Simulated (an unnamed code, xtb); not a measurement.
One start relaxed at several levels (xtb for GFN2-xTB, else the unnamed code in def2-TZVP with def2 ECPs; the unnamed code runs restricted): YBr3, start shape: pyramidal, angles summing to 284°.

```xyz
4

Y      0.3874     0.8212     0.8644
Br    -0.2703     1.6942    -2.0945
Br    -2.2584    -0.8586     1.2218
Br     2.1413    -1.6568     0.0083
```
Charge 0, spin multiplicity 1.

Bonds are judged by distance (1.2 times the sum of covalent radii, 1.32 for bridging hydrogen, 1.5 where pieces are held stiffly; atoms across a flat four-ring of two O, N, S or halogen bridges, and doubly bridged s-block atoms, are not joined).

```csv
level,first stationary point,lowering from it (kcal/mol),final structure,point group,Br–Y bonds (Å),lowest mode (cm⁻¹),"rough cost (core-s, shared machine)"
GFN2-xTB,minimum,0.0,"same bonds, pyramidal, angles summing to 280°",C3v,2.594,66,-
PBE0-D3(BJ),minimum,0.0,[?],[?],[?],31,400
```

Question: Estimate the withheld PBE0-D3(BJ) entries.

Answer: 
- PBE0-D3(BJ), final structure: same bonds, trigonal planar
- PBE0-D3(BJ), point group: D3h
- PBE0-D3(BJ), Br–Y bonds (Å): 2.587
